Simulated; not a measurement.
Reactions of `C=[CH][Ge]([F])([F])[F]`.

Computed with an electronic-structure code on PBE0-D4/def2-TZVP structures; ΔE is electronic, products minus reactants. CCSD(T)/CBS adds triple-zeta CCSD(T) − MP2 to the extrapolated MP2 energy (def2 sets, frozen cores). This one scheme is used for every species. DFT in def2-TZVPP. For Ge outer-core shells are correlated without core-valence functions, which leaves a few kJ/mol of doubt a bond. Scalar relativity is left out up to krypton. One conformer a species, not always the lowest.

```json
{"reaction": "`C=[CH][Ge]([F])([F])[F]` + `F[SiH3]` → `[F][Ge]([F])([F])[SiH3]` + `C=CF`", "ωB97X-V (eV)": "1.74", "CCSD(T)/CBS(def2) (eV)": "1.91"}
{"reaction": "`C=[CH][Ge]([F])([F])[F]` + NH₃ → `[NH2][Ge]([F])([F])[F]` + `C=C`", "ωB97X-V (eV)": "-0.17", "CCSD(T)/CBS(def2) (eV)": "-0.15"}
{"reaction": "`C=[CH][Ge]([F])([F])[F]` + `C=C(N)N` → `[NH2][Ge]([F])([F])[F]` + `C=CC(=C)N`", "ωB97X-V (eV)": "-0.39", "CCSD(T)/CBS(def2) (eV)": "-0.47"}
{"reaction": "`C=[CH][Ge]([F])([F])[F]` + `[SiH3]CS` → `C=CSC[SiH3]` + `[F][GeH]([F])[F]`", "ωB97X-V (eV)": "0.37", "CCSD(T)/CBS(def2) (eV)": "0.40"}
```

Largest T1 diagnostic: 0.013, for `[F][Ge]([F])([F])[SiH3]`.

Wall-clock times of runs on species here (4 to 13 atoms): PBE0-D4/def2-TZVPP single point (12 runs), 0.46 to 3.3 s each; PBE0-D4/def2-TZVP vibrational analysis (11 runs), 7.5 s to 2.1 min each. They ran on 2 to 4 threads of various AMD EPYC, Arm Neoverse and Intel Xeon processors (where recorded). Some hosts were shared with other jobs. The program was a development build.
